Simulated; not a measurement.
Geometry optimisation, DFT LDA, scalar-relativistic, plane waves, PAW.

Input file:

```yaml
crystal:
  lattice:
    - [7.67918, 0.0, 0.0]
    - [0.0, 15.358359, 0.0]
    - [0.0, 0.0, 18.2555]
  atoms:
    - { symbol: H, position: [0.409392, 0.0, 0.054778] }
    - { symbol: H, position: [0.090608, 0.0, 0.054778] }
    - { symbol: H, position: [0.909392, 0.0, 0.054778] }
    - { symbol: H, position: [0.590608, 0.0, 0.054778] }
    - { symbol: H, position: [0.409392, 0.25, 0.054778] }
    - { symbol: H, position: [0.090608, 0.25, 0.054778] }
    - { symbol: H, position: [0.909392, 0.25, 0.054778] }
    - { symbol: H, position: [0.590608, 0.25, 0.054778] }
    - { symbol: H, position: [0.409392, 0.5, 0.054778] }
    - { symbol: H, position: [0.090608, 0.5, 0.054778] }
    - { symbol: H, position: [0.909392, 0.5, 0.054778] }
    - { symbol: H, position: [0.590608, 0.5, 0.054778] }
    - { symbol: H, position: [0.409392, 0.75, 0.054778] }
    - { symbol: H, position: [0.090608, 0.75, 0.054778] }
    - { symbol: H, position: [0.909392, 0.75, 0.054778] }
    - { symbol: H, position: [0.590608, 0.75, 0.054778] }
    - { symbol: Si, position: [0.25, 0.0, 0.1021884] }
    - { symbol: Si, position: [0.75, 0.0, 0.1021884] }
    - { symbol: Si, position: [0.25, 0.25, 0.1021884] }
    - { symbol: Si, position: [0.75, 0.25, 0.1021884] }
    - { symbol: Si, position: [0.25, 0.5, 0.1021884] }
    - { symbol: Si, position: [0.75, 0.5, 0.1021884] }
    - { symbol: Si, position: [0.25, 0.75, 0.1021884] }
    - { symbol: Si, position: [0.75, 0.75, 0.1021884] }
    - { symbol: Si, position: [0.25, 0.125, 0.1765495] }
    - { symbol: Si, position: [0.75, 0.125, 0.1765495] }
    - { symbol: Si, position: [0.25, 0.375, 0.1765495] }
    - { symbol: Si, position: [0.75, 0.375, 0.1765495] }
    - { symbol: Si, position: [0.25, 0.625, 0.1765495] }
    - { symbol: Si, position: [0.75, 0.625, 0.1765495] }
    - { symbol: Si, position: [0.25, 0.875, 0.1765495] }
    - { symbol: Si, position: [0.75, 0.875, 0.1765495] }
    - { symbol: Si, position: [0.0, 0.125, 0.2509107] }
    - { symbol: Si, position: [0.5, 0.125, 0.2509107] }
    - { symbol: Si, position: [0.0, 0.375, 0.2509107] }
    - { symbol: Si, position: [0.5, 0.375, 0.2509107] }
    - { symbol: Si, position: [0.0, 0.625, 0.2509107] }
    - { symbol: Si, position: [0.5, 0.625, 0.2509107] }
    - { symbol: Si, position: [0.0, 0.875, 0.2509107] }
    - { symbol: Si, position: [0.5, 0.875, 0.2509107] }
    - { symbol: Si, position: [0.0, 0.0, 0.3252718] }
    - { symbol: Si, position: [0.5, 0.0, 0.3252718] }
    - { symbol: Si, position: [0.0, 0.25, 0.3252718] }
    - { symbol: Si, position: [0.5, 0.25, 0.3252718] }
    - { symbol: Si, position: [0.0, 0.5, 0.3252718] }
    - { symbol: Si, position: [0.5, 0.5, 0.3252718] }
    - { symbol: Si, position: [0.0, 0.75, 0.3252718] }
    - { symbol: Si, position: [0.5, 0.75, 0.3252718] }
    - { symbol: Si, position: [0.25, 0.0484534, 0.3974419] }
    - { symbol: Si, position: [0.75, 0.0484534, 0.3974419] }
    - { symbol: Si, position: [0.25, 0.2015466, 0.3777218] }
    - { symbol: Si, position: [0.75, 0.2015466, 0.3777218] }
    - { symbol: Si, position: [0.25, 0.5484534, 0.3974419] }
    - { symbol: Si, position: [0.75, 0.5484534, 0.3974419] }
    - { symbol: Si, position: [0.25, 0.7015466, 0.3777218] }
    - { symbol: Si, position: [0.75, 0.7015466, 0.3777218] }
    - { symbol: B, position: [0.4249239, 0.3060262, 0.4182575], spin: 1.0 }
magnetization:
  spin_polarized: true
basis:
  ecutwfc: 420.0
kpoints:
  mp_grid: { grid: [2, 1, 1] }
hamiltonian:
  xc: lda
  pseudopotentials: { kind: paw, paw: { folder: soft_1 } }
scf:
  occupations: { method: gaussian, width: 0.02 }
  lower_state_search: "off"
relax:
  f_tol: 0.03
  max_steps: 60
  adjacent_minimum: "off"
  constraints:
    - { sites: [0, 1, 2, 3, 4, 5, 6, 7, 8, 9, 10, 11, 12, 13, 14, 15, 16, 17, 18, 19, 20, 21, 22, 23] }
output:
  write_density: true
  write_potential: true
  elf: true
  volumetric_format: npy
```

Run as:

```bash
$ dft run input.yaml --threads 4 --pin off --max-ram 10240MiB --backend cpu --events-out ev --progress --plain --runs-dir out
```

Task: Where does it end, and by what steps?

Result: It converged. Limits of this set-up: coarse k mesh, thin slab, slab without dipole correction, PAW files made for another functional. After 9 steps the energy has fallen by 2.619 eV; Si49 moved furthest, 0.85 Å.

| step | energy less start (eV) | largest force component (eV/Å) | accepted |
| --- | --- | --- | --- |
| 0 | 0.0000 | 1.793 | yes |
| 1 | -1.5148 | 1.072 | yes |
| 2 | -1.9717 | 0.768 | yes |
| 3 | -2.1804 | 0.452 | yes |
| 4 | -2.3937 | 0.461 | yes |
| 5 | -2.5242 | 0.400 | yes |
| 6 | -2.6025 | 0.227 | yes |
| 7 | -2.5845 | 0.238 | no |
| 8 | -2.6185 | 0.044 | yes |
| 9 | -2.6191 | 0.026 | yes |

```xyz
57
Lattice="7.6792 0.0000 0.0000 0.0000 15.3584 0.0000 0.0000 0.0000 18.2555" Properties=species:S:1:pos:R:3
H 3.144 0.000 1.000
H 0.696 0.000 1.000
H 6.983 0.000 1.000
H 4.535 0.000 1.000
H 3.144 3.840 1.000
H 0.696 3.840 1.000
H 6.983 3.840 1.000
H 4.535 3.840 1.000
H 3.144 7.679 1.000
H 0.696 7.679 1.000
H 6.983 7.679 1.000
H 4.535 7.679 1.000
H 3.144 11.519 1.000
H 0.696 11.519 1.000
H 6.983 11.519 1.000
H 4.535 11.519 1.000
Si 1.920 0.000 1.865
Si 5.759 0.000 1.865
Si 1.920 3.840 1.865
Si 5.759 3.840 1.865
Si 1.920 7.679 1.865
Si 5.759 7.679 1.865
Si 1.920 11.519 1.865
Si 5.759 11.519 1.865
Si 1.917 1.921 3.128
Si 5.708 1.921 3.179
Si 1.934 5.759 3.226
Si 5.794 5.760 3.207
Si 1.927 9.603 3.137
Si 5.766 9.602 3.144
Si 1.919 13.440 3.255
Si 5.757 13.420 3.228
Si 0.000 1.881 4.392
Si 3.769 1.924 4.521
Si 0.014 5.792 4.596
Si 3.881 5.800 4.543
Si 0.013 9.539 4.427
Si 3.843 9.535 4.425
Si -0.017 13.409 4.618
Si 3.850 13.405 4.621
Si -0.181 0.048 5.868
Si 3.980 0.023 5.905
Si 0.016 3.772 5.793
Si 3.831 3.929 5.932
Si 0.021 7.740 5.910
Si 3.852 7.719 5.890
Si 0.020 11.421 5.909
Si 3.823 11.412 5.894
Si 1.902 0.795 6.407
Si 5.751 0.626 7.378
Si 1.784 3.024 7.096
Si 5.754 2.761 6.433
Si 1.955 8.041 7.220
Si 5.766 8.150 7.188
Si 1.923 10.239 6.489
Si 5.761 10.306 6.455
B 2.807 4.606 7.526
```

Whether the end is a true minimum wasn't checked by a vibrational analysis.

Time of the run: 9 min on 4 threads of Arm Neoverse V1, with other jobs on the host, peak memory 5.1 GiB.
